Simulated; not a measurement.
`NBS` + `N=CO` → `NB/N=C/O` + H₂S  (ligand exchange at a B–S bond)

Isolated molecules relaxed with PBE0-D4/def2-TZVP; ΔE leaves out vibrations. CCSD(T)/CBS is the MP2 limit (def2-TZVPP, def2-QZVPP) plus CCSD(T) − MP2 in def2-TZVPP, frozen cores. This one scheme is used for every species. Functionals use def2-TZVPP. One conformer a species, not always the lowest.

```json
{"species": "`NBS`", "RPA@PBE/def2-TZVPP energy (Eh)": "-479.92013"}
{"species": "`N=CO`", "RPA@PBE/def2-TZVPP energy (Eh)": "-169.89791"}
{"species": "`NB/N=C/O`", "RPA@PBE/def2-TZVPP energy (Eh)": "-250.78003"}
{"species": "H₂S", "RPA@PBE/def2-TZVPP energy (Eh)": "-399.03928"}
```

Problem. Work out ΔE.

Solution. ΔE = (-250.78003) + (-399.03928) − (-479.92013) − (-169.89791) = -0.00127 Eh = -0.8 kcal/mol. CCSD(T)/CBS gives -0.3 kcal/mol.

Largest T1 diagnostic among the species: 0.015.

In def2-TZVPP, CCSD(T) changes the Hartree–Fock value by +1.9 kcal/mol (the triples alone add +0.2 kcal/mol) and MP2 changes it by +2.1 kcal/mol. At CCSD(T), def2-SVP lies −1.2 kcal/mol from the extrapolated value and def2-TZVPP −0.4 kcal/mol. Leaving LDA and LC-ωPBE aside and taking each functional with its dispersion term where it has one, the values, not all of them listed here, spread over 2.4 kcal/mol, from CAM-B3LYP-D4 to revPBE-D4. LDA lies −1.6 kcal/mol from PBE without D4.

Wall-clock times of runs on species here (3 to 10 atoms): CCSD(T)/def2-SVP single point (4 runs), 0.15 to 6 s each; CAM-B3LYP-D4/def2-TZVPP single point (4 runs), 0.25 to 4.1 s each; PBE0-D4/def2-TZVP relaxation (4 runs), 0.6 to 37 s each; CCSD(T)/def2-QZVPP single point (2 runs), 8 s to 9.2 min each. They ran on 2 threads of Arm Neoverse V1 or Arm Neoverse V2 (where recorded). Some hosts were shared, and the program was a development build.
